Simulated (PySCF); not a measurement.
Ligand exchange on a metal centre used in film growth or etching (Zn Cl-N(CH3)2). Gas-phase values, no solvent. One relaxed conformer stands for each flexible species; it need not be the lowest.

The charge on the central atom (meta-Löwdin) from two functionals at the same geometries (TPSS-D3(BJ)/def2-SVP), both in PySCF: PBE-D3(BJ)/def2-TZVP and TPSSh-D3(BJ)/def2-TZVP. 

| species | PBE-D3(BJ)/def2-TZVP (e) | TPSSh-D3(BJ)/def2-TZVP (e) |
|---|---|---|
| 0 of 2 Cl replaced by N(CH3)2 ([Zn(Cl)2]) | 1.19 | 1.23 |
| 1 of 2 Cl replaced by N(CH3)2 | 1.12 | 1.17 |
| 2 of 2 Cl replaced by N(CH3)2 ([Zn(N(CH3)2)2]) | 1.07 | 1.12 |

Over these rows, drawn at random from the members with no instability flagged (it was tested for open shells, ions and some series alone), PBE minus TPSSh-D3(BJ): mean -0.05 e, from -0.05 e to -0.05 e.
